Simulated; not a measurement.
Species: the lawrencium ion Lr92+. Configuration: [Ne] 3s1.

All-electron calculation, scalar-relativistic Kohn-Sham, LDA (Slater exchange, VWN5 correlation), spin-polarised, spherical densities, finite nucleus; open shells are filled with parallel spins first (spin-orbit coupling, left out, can overturn this in heavy ions); Fermi nuclear charge, rms radius 5.95 fm (estimated from 0.836 A^(1/3) + 0.57 fm). Program: a radial shooting solver on a logarithmic mesh with Libxc functionals.

Energy parts (eV):
total: -659603.87
kinetic: 887370.96
electron-nucleus: -1578116.65
Hartree: 36767.61
exchange-correlation: -5625.79

Orbitals (lengths in bohr, moments of r in powers of bohr; r(max) is where P^2 peaks):
[
 {"orbital": "1s up", "occ.": "1", "eigenvalue (eV)": "-163857.0", "r(max)": "0.006496", "<r>": "0.01142"},
 {"orbital": "1s down", "occ.": "1", "eigenvalue (eV)": "-163847.5", "r(max)": "0.006496", "<r>": "0.01142"},
 {"orbital": "2s up", "occ.": "1", "eigenvalue (eV)": "-39766.27", "r(max)": "0.03994", "<r>": "0.04741"},
 {"orbital": "2s down", "occ.": "1", "eigenvalue (eV)": "-39757.87", "r(max)": "0.03994", "<r>": "0.04740"},
 {"orbital": "2p up", "occ.": "3", "eigenvalue (eV)": "-33544.46", "r(max)": "0.03532", "<r>": "0.04560"},
 {"orbital": "2p down", "occ.": "3", "eigenvalue (eV)": "-33536.32", "r(max)": "0.03532", "<r>": "0.04559"},
 {"orbital": "3s up", "occ.": "1", "eigenvalue (eV)": "-16228.25", "r(max)": "0.1098", "<r>": "0.1159"},
 {"orbital": "3s down", "occ.": "0", "eigenvalue (eV)": "-16181.86", "r(max)": "0.1097", "<r>": "0.1159"}
]

The highest occupied level is 3s up at -16228.3 eV. The spin density at the nucleus is 341988 e/bohr^3 (1s 1001, 2s -105, 3s 341092). Spin moment in Bohr magnetons: 1.

The run behind this needed 0.12 s of wall time on one thread (processor not recorded).
